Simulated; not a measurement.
Starting geometry of a relaxation: GeH3O3 (intended: SMILES [OH][Ge]([OH])[OH]), flat 2D drawing taken as the geometry.

```xyz
7

O     -1.8777    -0.7108     0.0000
Ge    -0.1603    -0.1740     0.0000
O      1.1633    -1.3929     0.0000
O      0.2335     1.5817     0.0000
H     -2.5807    -0.0634     0.0000
H      2.0750    -1.1079     0.0000
H      1.1469     1.8672     0.0000
```
Charge 0, spin multiplicity 2.

**Question.** Does this structure survive relaxation with PBE0/def2-TZVP, unrestricted, and what comes out?

**Answer.** After 11 energy evaluations the energy has fallen by 12.1 kcal/mol and the intended bonds are there. The end point (Cs): first-order saddle, 240i cm⁻¹. The lowest imaginary mode moves mainly O3, O4, Ge2. The symmetry of the start probably held the run here.
Displaced along the imaginary mode, the structure relaxes by a further 20.2 kcal/mol and now the bonds are those of the previous point (now against before: Ge–O 1.78 against 1.75/1.83/1.85 Å; sorted bond angles differing by up to 65°, as the planar, T-shaped GeO3 core becomes pyramidal). The end point (C3): minimum.

Final geometry:
```xyz
7

O     -1.4589    -0.7795    -0.0805
Ge     0.0339     0.0245     0.4545
O      1.3870    -0.8780    -0.2637
O      0.0421     1.6374    -0.2933
H     -2.2410    -0.2376     0.0599
H      1.3300    -1.8237    -0.0981
H      0.9069     2.0568    -0.2576
```

At the end point <S²> = 0.75. Bonds are judged by distance (1.2 times the sum of covalent radii, 1.32 for bridging hydrogen, 1.5 where pieces are held stiffly; atoms across a flat four-ring of two O, N, S or halogen bridges, and doubly bridged s-block atoms, are not joined).
